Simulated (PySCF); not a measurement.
**`CN(C)c1ccccc1`: 4 charge schemes on one density**

C₈H₁₁N.
Cartesian coordinates in Å at the GFN2-xTB level; atoms count from 1:
```xyz
20
C8H11N angstrom
C     -2.0614    0.9494   -0.7165
N     -1.3274   -0.0176    0.0644
C     -1.9782   -1.2825    0.3108
C      0.0520    0.0460    0.0931
C      0.7411    1.1743   -0.3721
C      2.1174    1.2524   -0.2946
C      2.8605    0.2143    0.2389
C      2.1955   -0.9091    0.6974
C      0.8194   -0.9984    0.6267
H     -3.1273    0.7555   -0.6183
H     -1.7995    0.9138   -1.7816
H     -1.8730    1.9574   -0.3440
H     -3.0559   -1.1514    0.2387
H     -1.7529   -1.6320    1.3199
H     -1.6744   -2.0565   -0.4057
H      0.2061    2.0064   -0.7999
H      2.6144    2.1391   -0.6624
H      3.9365    0.2786    0.2928
H      2.7549   -1.7344    1.1147
H      0.3473   -1.8946    0.9945
```

Density: PBE0/pcSseg-1 (PySCF); schemes: Mulliken, IAO, Hirshfeld and ESP-fitted. Geometry: GFN2-xTB; no solvent, vibrations or thermal averaging.

Question: For which atoms does the sign change between the 4 schemes (beyond +0.03 e in one, beyond −0.03 e in another)?

Answer: For none.

Question: Do the Mulliken, IAO, Hirshfeld and ESP-fitted schemes agree on where the charge is highest?

Answer: The schemes don't all agree: Mulliken C4 (+0.306); IAO H17 and H19 (+0.149); Hirshfeld H13 (+0.051); ESP-fitted C4 (+0.420).

Question: Which atoms carry the lowest charge in the Mulliken, IAO, Hirshfeld and ESP-fitted schemes?

Answer: The schemes don't all agree: Mulliken N2 (-0.745); IAO C1 and C3 (-0.304); Hirshfeld C5 and C9 (-0.080); ESP-fitted C5 (-0.409).

Question: Tabulate the Mulliken, IAO, Hirshfeld and ESP-fitted charges.

Answer: In e:

```tsv
atom	environment	Mulliken	IAO	Hirshfeld	ESP-fitted
C1	N-methyl carbon	-0.065	-0.304	-0.063	-0.272
N2	aniline-type nitrogen	-0.745	-0.177	-0.056	-0.160
C3	N-methyl carbon	-0.065	-0.304	-0.063	-0.243
C4	aromatic carbon bearing nitrogen	+0.306	+0.105	+0.048	+0.420
C5	aromatic CH carbon	-0.158	-0.212	-0.080	-0.409
C6	aromatic CH carbon	-0.071	-0.140	-0.054	-0.040
C7	aromatic CH carbon	-0.087	-0.191	-0.075	-0.273
C8	aromatic CH carbon	-0.071	-0.140	-0.053	-0.047
C9	aromatic CH carbon	-0.158	-0.212	-0.080	-0.406
H10	methyl hydrogen	+0.117	+0.148	+0.050	+0.135
H11	methyl hydrogen	+0.107	+0.127	+0.035	+0.105
H12	methyl hydrogen	+0.126	+0.146	+0.044	+0.096
H13	methyl hydrogen	+0.117	+0.148	+0.051	+0.127
H14	methyl hydrogen	+0.125	+0.145	+0.044	+0.088
H15	methyl hydrogen	+0.107	+0.127	+0.036	+0.098
H16	aromatic hydrogen	+0.087	+0.144	+0.038	+0.184
H17	aromatic hydrogen	+0.081	+0.149	+0.047	+0.130
H18	aromatic hydrogen	+0.079	+0.147	+0.043	+0.153
H19	aromatic hydrogen	+0.081	+0.149	+0.047	+0.132
H20	aromatic hydrogen	+0.087	+0.144	+0.038	+0.183
```

Mean size of the charges over all atoms: ESP-fitted 0.185 e, IAO 0.168 e, Mulliken 0.142 e, Hirshfeld 0.052 e. Each set sums to the total charge, 0, to within 0.001 e. The Hirshfeld scheme weights the molecular density at each point by an atom's share of the summed free-atom densities.

Question: Sum the charges by element, for elements with more than one atom.

Answer: 
| element | atoms | Mulliken | IAO | Hirshfeld | ESP-fitted |
| --- | --- | --- | --- | --- | --- |
| C | 8 | -0.370 | -1.397 | -0.420 | -1.270 |
| H | 11 | +1.115 | +1.574 | +0.475 | +1.430 |

Question: How many electrons does the Mulliken scheme count on C9?

Answer: Z − q = 6 − (-0.158) = 6.158.

Question: How closely do the schemes follow one another over all atoms?

Answer: Correlation coefficient and root-mean-square difference: IAO with Hirshfeld 0.97, 0.124 e; Hirshfeld with ESP-fitted 0.91, 0.169 e; IAO with ESP-fitted 0.88, 0.104 e; Mulliken with Hirshfeld 0.69, 0.173 e; Mulliken with ESP-fitted 0.65, 0.176 e; Mulliken with IAO 0.65, 0.162 e.

Timing: the PBE0/pcSseg-1 NMR shielding run behind this (20 atoms in its input) took 55 s of wall time on one thread (processor not recorded).
